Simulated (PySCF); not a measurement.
C4H11NSi. Atoms are numbered in the order given.

```xyz
17

C      2.1829    -0.5673    -0.0573
N      0.9545    -0.7773     0.6889
C     -0.2448    -0.2195     0.1018
Si    -0.3950     1.6581    -0.0736
C     -0.8993    -1.1009    -0.9484
C     -1.5127    -0.9966     0.4143
H      2.4673     0.4958    -0.2089
H      3.0176    -1.0688     0.4571
H      2.0880    -1.0219    -1.0568
H      1.0563    -0.4620     1.6524
H      0.6234     2.2272    -1.0055
H     -1.7516     2.0086    -0.5909
H     -0.2023     2.3029     1.2620
H     -0.3637    -2.0229    -1.1891
H     -1.4069    -0.6295    -1.7950
H     -1.3824    -1.8456     1.0900
H     -2.4538    -0.4512     0.5304
```
Charge 0, spin multiplicity 1.

Geometry: B3LYP-D3(BJ)/def2-SVP. This is a generated structure with no PubChem entry under its InChIKey; it may be hypothetical. The values are those of a single conformer.

Calculation: B3LYP/def2-TZVP (PySCF).

ESP charges are fitted to the potential on shells at 1.4 to 2.0 van der Waals radii. Atomic charges (e):

```json
[
 {"atom": "C1", "Löwdin": "-0.35", "ESP fit": "-0.10", "meta-Löwdin": "-0.22", "IAO": "-0.29"},
 {"atom": "N2", "Löwdin": "0.00", "ESP fit": "(withheld)", "meta-Löwdin": "-0.35", "IAO": "-0.41"},
 {"atom": "C3", "Löwdin": "-0.42", "ESP fit": "0.28", "meta-Löwdin": "-0.11", "IAO": "-0.16"},
 {"atom": "Si4", "Löwdin": "0.30", "ESP fit": "(withheld)", "meta-Löwdin": "0.47", "IAO": "0.61"},
 {"atom": "C5", "Löwdin": "-0.22", "ESP fit": "-0.32", "meta-Löwdin": "-0.23", "IAO": "-0.28"},
 {"atom": "C6", "Löwdin": "-0.21", "ESP fit": "-0.42", "meta-Löwdin": "-0.23", "IAO": "-0.28"},
 {"atom": "H7", "Löwdin": "0.10", "ESP fit": "(withheld)", "meta-Löwdin": "0.08", "IAO": "0.10"},
 {"atom": "H8", "Löwdin": "0.11", "ESP fit": "(withheld)", "meta-Löwdin": "0.11", "IAO": "0.14"},
 {"atom": "H9", "Löwdin": "0.12", "ESP fit": "(withheld)", "meta-Löwdin": "0.11", "IAO": "0.14"},
 {"atom": "H10", "Löwdin": "0.17", "ESP fit": "0.33", "meta-Löwdin": "0.21", "IAO": "0.24"},
 {"atom": "H11", "Löwdin": "-0.04", "ESP fit": "-0.07", "meta-Löwdin": "-0.11", "IAO": "-0.13"},
 {"atom": "H12", "Löwdin": "-0.04", "ESP fit": "-0.06", "meta-Löwdin": "-0.10", "IAO": "-0.13"},
 {"atom": "H13", "Löwdin": "-0.04", "ESP fit": "-0.07", "meta-Löwdin": "-0.11", "IAO": "-0.14"},
 {"atom": "H14", "Löwdin": "0.13", "ESP fit": "(withheld)", "meta-Löwdin": "0.12", "IAO": "0.15"},
 {"atom": "H15", "Löwdin": "0.13", "ESP fit": "(withheld)", "meta-Löwdin": "0.11", "IAO": "0.14"},
 {"atom": "H16", "Löwdin": "0.13", "ESP fit": "(withheld)", "meta-Löwdin": "0.12", "IAO": "0.15"},
 {"atom": "H17", "Löwdin": "0.13", "ESP fit": "(withheld)", "meta-Löwdin": "0.11", "IAO": "0.14"}
]
```

Task: Complete the blanks. (Estimate from the structure and the level; the computed values follow.)

Result: 
- N2, ESP fit: -0.60
- Si4, ESP fit: 0.17
- H7, ESP fit: 0.05
- H8, ESP fit: 0.09
- H9, ESP fit: 0.08
- H14, ESP fit: 0.18
- H15, ESP fit: 0.14
- H16, ESP fit: 0.16
- H17, ESP fit: 0.17

Computed Mayer and Wiberg (Löwdin basis) orders of the bonds:
```tsv
bond	Mayer	Wiberg
C1–N2	0.99	1.40
N2–C3	1.03	1.31
C3–Si4	1.00	1.06
C3–C5	0.90	1.18
C3–C6	0.88	1.18
C5–C6	1.01	1.28
C1–H7	0.96	0.92
C1–H8	0.97	0.92
C1–H9	0.97	0.92
N2–H10	0.93	0.88
Si4–H11	0.95	0.95
Si4–H12	0.94	0.94
Si4–H13	0.95	0.95
C5–H14	0.95	0.86
C5–H15	0.96	0.87
C6–H16	0.95	0.86
C6–H17	0.96	0.87
```
